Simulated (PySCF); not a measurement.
C4H9O, charge -1, singlet, geometry from GFN2-xTB (a state made from the parent by changing its charge) (in this run its highest filled SCF level lies above zero, so its values depend strongly on the basis, on diffuse functions most of all); M062X/3-21G run with PySCF.

The PySCF input:
```python
from pyscf import gto, scf, dft

mol = gto.M(
    atom='''
C     1.10949392    0.09572949   -1.03201111
C     0.08243878   -0.05232472    0.16627085
C    -1.00894904   -1.07879963   -0.35128482
C    -0.66686474    1.34251903    0.24108482
O     0.64050684   -0.40653611    1.29183890
H     0.61890305    0.39257353   -1.96205636
H     1.85790060    0.84253122   -0.77060990
H     1.61807830   -0.85496330   -1.18589775
H    -1.46103704   -0.76060843   -1.29370233
H    -1.78956904   -1.17973675    0.40144360
H    -0.54423147   -2.05381352   -0.49107559
H     0.04475870    2.11513815    0.52884816
H    -1.12517016    1.61670257   -0.71209905
H    -1.44040118    1.29172040    1.00607950
''',
    basis='3-21g',
    charge=-1,
    verbose=4,
)

mf = dft.RKS(mol)
mf.xc = 'm062x'
mf.grids.atom_grid = (50, 194)
mf.kernel()
mf.analyze()
```

The log (banner, timings and long lists left out):

```
PySCF version 2.14.0

[INPUT] verbose = 4
[INPUT] num. atoms = 14
[INPUT] num. electrons = 42
[INPUT] charge = -1
[INPUT] spin (= nelec alpha-beta = 2S) = 0
[INPUT] symmetry False subgroup None
[INPUT] Mole.unit = angstrom
[INPUT] Symbol           X                Y                Z      unit          X                Y                Z       unit  Magmom
[INPUT]  1 C      1.109493920000   0.095729490000  -1.032011110000 AA    2.096639645670   0.180902518144  -1.950218355408 Bohr   0.0
[INPUT]  2 C      0.082438780000  -0.052324720000   0.166270850000 AA    0.155786716243  -0.098879390345   0.314206368999 Bohr   0.0
[INPUT]  3 C     -1.008949040000  -1.078799630000  -0.351284820000 AA   -1.906637359243  -2.038635843982  -0.663832101517 Bohr   0.0
[INPUT]  4 C     -0.666864740000   1.342519030000   0.241084820000 AA   -1.260191720729   2.536993283717   0.455584282590 Bohr   0.0
[INPUT]  5 O      0.640506840000  -0.406536110000   1.291838900000 AA    1.210382508511  -0.768241907646   2.441221718059 Bohr   0.0
[INPUT]  6 H      0.618903050000   0.392573530000  -1.962056360000 AA    1.169557262158   0.741856455454  -3.707749161361 Bohr   0.0
[INPUT]  7 H      1.857900600000   0.842531220000  -0.770609900000 AA    3.510923300665   1.592153257196  -1.456241659878 Bohr   0.0
[INPUT]  8 H      1.618078300000  -0.854963300000  -1.185897750000 AA    3.057724835102  -1.615646483554  -2.241021959238 Bohr   0.0
[INPUT]  9 H     -1.461037040000  -0.760608430000  -1.293702330000 AA   -2.760959863445  -1.437341620735  -2.444743090412 Bohr   0.0
[INPUT] 10 H     -1.789569040000  -1.179736750000   0.401443600000 AA   -3.381795366601  -2.229379356584   0.758618458459 Bohr   0.0
[INPUT] 11 H     -0.544231470000  -2.053813520000  -0.491075590000 AA   -1.028448426669  -3.881145063729  -0.927998371559 Bohr   0.0
[INPUT] 12 H      0.044758700000   2.115138150000   0.528848160000 AA    0.084581684692   3.997031819119   0.999378183880 Bohr   0.0
[INPUT] 13 H     -1.125170160000   1.616702570000  -0.712099050000 AA   -2.126263445933   3.055125082180  -1.345672178063 Bohr   0.0
[INPUT] 14 H     -1.440401180000   1.291720400000   1.006079500000 AA   -2.721963739700   2.440997785514   1.901214714539 Bohr   0.0

nuclear repulsion = 188.403334433157
number of shells = 43
number of NR pGTOs = 102
number of NR cGTOs = 63
basis = 3-21g
ecp = {}

******** <class 'pyscf.dft.rks.RKS'> ********
method = RKS
initial guess = minao
damping factor = 0
level_shift factor = 0
DIIS = <class 'pyscf.scf.diis.CDIIS'>
diis_start_cycle = 1
diis_space = 8
diis_damp = 0
SCF conv_tol = 1e-09
SCF conv_tol_grad = None
SCF max_cycles = 50
direct_scf = True
direct_scf_tol = 1e-13
XC library pyscf.dft.libxc version 7.1.2
    S. Lehtola, C. Steigemann, M. J. T. Oliveira, and M. A. L. Marques,  SoftwareX 7, 1–5 (2018)
XC functionals = m062x
    Y. Zhao and D. G. Truhlar,  Theor. Chem. Acc. 120, 215 (2008)
    Y. Zhao and D. G. Truhlar,  Theor. Chem. Acc. 120, 215 (2008)
radial grids:
    Treutler-Ahlrichs [JCP 102, 346 (1995); DOI:10.1063/1.469408] (M4) radial grids

becke partition: Becke, JCP 88, 2547 (1988); DOI:10.1063/1.454033
pruning grids: <function nwchem_prune>
grids dens level: 3
symmetrized grids: False
atomic radii adjust function: <function treutler_atomic_radii_adjust>
User specified grid scheme (50, 194)
small_rho_cutoff = 0
Set gradient conv threshold to 3.16228e-05
Initial guess from minao.
tot grids = 92544
init E= -231.930841158508
  HOMO = -0.304510841091733  LUMO = 0.0760350643708056  gap/eV = 10.35518
cycle= 1 E= -231.455251297671  delta_E= 0.476  |g|= 0.884  |ddm|= 3.33
  HOMO = 0.228087073265747  LUMO = 0.330112913232834  gap/eV = 2.77626
cycle= 2 E= -231.339733378696  delta_E= 0.116  |g|= 1.22  |ddm|= 4.82
  HOMO = 0.0231181776625914  LUMO = 0.337912663671491  gap/eV = 8.56599
cycle= 3 E= -231.622820927649  delta_E= -0.283  |g|= 0.139  |ddm|=  3.4
  HOMO = 0.0129425704084358  LUMO = 0.325417723009075  gap/eV = 8.50288
cycle= 4 E= -231.626733397351  delta_E= -0.00391  |g|= 0.0468  |ddm|= 0.211
  HOMO = 0.0141249545196323  LUMO = 0.328532886924059  gap/eV = 8.55548
cycle= 5 E= -231.627297538596  delta_E= -0.000564  |g|= 0.00203  |ddm|= 0.0551
  HOMO = 0.0140315380937265  LUMO = 0.328763104730491  gap/eV = 8.56428
cycle= 6 E= -231.62730025914  delta_E= -2.72e-06  |g|= 0.000625  |ddm|= 0.0132
  HOMO = 0.0140258866662811  LUMO = 0.328753830406296  gap/eV = 8.56418
cycle= 7 E= -231.627300414112  delta_E= -1.55e-07  |g|= 0.000284  |ddm|= 0.0024
  HOMO = 0.0140810189890893  LUMO = 0.32876210102462  gap/eV = 8.56291
cycle= 8 E= -231.62730043861  delta_E= -2.45e-08  |g|= 7.36e-05  |ddm|= 0.000675
  HOMO = 0.0140745063941832  LUMO = 0.328768165418401  gap/eV = 8.56325
cycle= 9 E= -231.627300440222  delta_E= -1.61e-09  |g|= 9.71e-06  |ddm|= 0.000217
  HOMO = 0.0140769674635341  LUMO = 0.328767580382626  gap/eV = 8.56317
cycle= 10 E= -231.627300440261  delta_E= -3.91e-11  |g|= 1.03e-06  |ddm|= 2.62e-05
  HOMO = 0.0140763811188261  LUMO = 0.328767615248767  gap/eV = 8.56318
Extra cycle  E= -231.627300440261  delta_E= 1.71e-13  |g|= 8.83e-07  |ddm|= 5.74e-06
converged SCF energy = -231.627300440261
**** SCF Summaries ****
Total Energy =                        -231.627300440260711
Nuclear Repulsion Energy =             188.403334433156800
One-electron Energy =                 -696.104350665484844
Two-electron Energy =                  276.073715792067333
Two-electron Coulomb Energy =          309.855271406867075
DFT Exchange-Correlation Energy =      -33.781555614799750
HOMO-LUMO gap [eV] =                     8.563184649020023
**** MO energy ****
MO #1   energy= -19.1481723362724  occ= 2
MO #2   energy= -10.3013381918241  occ= 2
MO #3   energy= -10.2596379438899  occ= 2
MO #4   energy= -10.2594974820479  occ= 2
MO #5   energy= -10.2588392430049  occ= 2
MO #6   energy= -0.805672144602585 occ= 2
MO #7   energy= -0.630523902003995 occ= 2
MO #8   energy= -0.56838575764984  occ= 2
MO #9   energy= -0.568313252270871 occ= 2
MO #10  energy= -0.378146838793723 occ= 2
MO #11  energy= -0.298266829619231 occ= 2
MO #12  energy= -0.298229134631868 occ= 2
MO #13  energy= -0.292648207718497 occ= 2
MO #14  energy= -0.254859506714292 occ= 2
MO #15  energy= -0.254824251064774 occ= 2
MO #16  energy= -0.228429331897697 occ= 2
MO #17  energy= -0.182873789886309 occ= 2
MO #18  energy= -0.182718357318929 occ= 2
MO #19  energy= -0.139388423069059 occ= 2
MO #20  energy= 0.0140697492869068 occ= 2
MO #21  energy= 0.0140763811188261 occ= 2
MO #22  energy= 0.328767615248767  occ= 0
MO #23  energy= 0.379341797260043  occ= 0
MO #24  energy= 0.404448283492747  occ= 0
MO #25  energy= 0.404521207036214  occ= 0
MO #26  energy= 0.417172168414791  occ= 0
MO #27  energy= 0.417175488018282  occ= 0
MO #28  energy= 0.453763440724309  occ= 0
MO #29  energy= 0.453794942481321  occ= 0
 ** Mulliken pop on meta-lowdin orthogonal AOs  **
 ** Mulliken pop  **
 ** Mulliken atomic charges  **
charge of    0C =     -0.32804
charge of    1C =      0.26627
charge of    2C =     -0.32813
charge of    3C =     -0.32806
charge of    4O =     -0.77669
charge of    5H =      0.04273
charge of    6H =      0.06106
charge of    7H =      0.06110
charge of    8H =      0.04275
charge of    9H =      0.06105
charge of   10H =      0.06103
charge of   11H =      0.06108
charge of   12H =      0.04275
charge of   13H =      0.06111

WARN: System has nonzero charge -1; the dipole moment is origin-dependent.
Location of origin: [0. 0. 0.]

Dipole moment(X, Y, Z, Debye): -1.47157,  0.93566, -2.96818
```
